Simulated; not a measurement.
All-electron atom: Md+ in [Rn] 5f13 7s1 (the NIST ground configuration). Calculated with a radial shooting solver on a logarithmic mesh with Libxc functionals: scalar-relativistic Kohn-Sham, PBE, spin-polarised, spherical densities, point nucleus; open shells are filled with parallel spins first (spin-orbit coupling, left out, can overturn this in heavy ions).

Normalised radial functions P(r) = r R(r), r in bohr:

r,6p up
0.002439,0.0125
0.003332,0.0200
0.004588,0.0319
0.006319,0.0500
0.008632,0.0752
0.01189,0.1087
0.01637,0.1457
0.02254,0.1727
0.0308,0.1649
0.04241,0.0913
0.05841,-0.0555
0.0798,-0.2049
0.1099,-0.2152
0.1513,0.0183
0.2084,0.3021
0.2847,0.2282
0.3921,-0.2418
0.54,-0.4770
0.7377,-0.0294
1.016,0.6706
1.399,0.9341
1.927,0.6979
2.632,0.3366
3.625,0.0989
4.991,0.0157
6.819,0.0012
9.391,0.0000

6p up: eigenvalue -32.422 eV, 4 radial nodes at r = 0.0524, 0.149, 0.337, 0.747 bohr, <r> = 1.58 bohr, 90 % of the charge inside 2.31 bohr.

The run behind this took 0.39 s (wall time) on one thread (processor not recorded).
